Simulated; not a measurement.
All-electron atom: Lr0.125+ in [Xe] 4f(up 7, down 6.875) 5d10 5f14 6s2 6p6 7s2 7p1 (fractional occupations, a model configuration). Calculated with a radial shooting solver on a logarithmic mesh with Libxc functionals: scalar-relativistic Kohn-Sham, BLYP, spin-polarised, spherical densities, finite nucleus; open shells are filled with parallel spins first (spin-orbit coupling, left out, can overturn this in heavy ions); Fermi nuclear charge, rms radius 5.95 fm (estimated from 0.836 A^(1/3) + 0.57 fm).

Unscreened Slater integrals over Kohn-Sham orbitals (hartree). They are taken over the spin-up orbitals.

integral       value
F0(7p,7p)    0.18090
F2(7p,7p)   0.097067
F0(7p,7s)    0.21120
G1(7p,7s)    0.10469
F0(7p,5f)    0.23715
F2(7p,5f)   0.027957
G2(7p,5f)  0.0067538
G4(7p,5f)  0.0059368
F0(7p,6p)    0.23213
F2(7p,6p)   0.044670
G0(7p,6p)  0.0072729
G2(7p,6p)  0.0098526
F0(7s,7s)    0.27549
F0(7s,5f)    0.35224
G3(7s,5f)   0.016378
F0(7s,6p)    0.33940
G1(7s,6p)   0.036122
F0(5f,5f)    0.92844
F2(5f,5f)    0.45934
F4(5f,5f)    0.30023
F6(5f,5f)    0.22069
F0(5f,6p)    0.69396
F2(5f,6p)    0.29104
G2(5f,6p)    0.17622
G4(5f,6p)    0.13145
F0(6p,6p)    0.60104
F2(6p,6p)    0.32752

Derived for the open shells (J is the average intra-shell exchange parameter used in DFT+U). 7p: J = F2/5 = 0.01941 hartree.

Run time: the calculation behind this needed 0.35 s of wall time on one thread (processor not recorded).
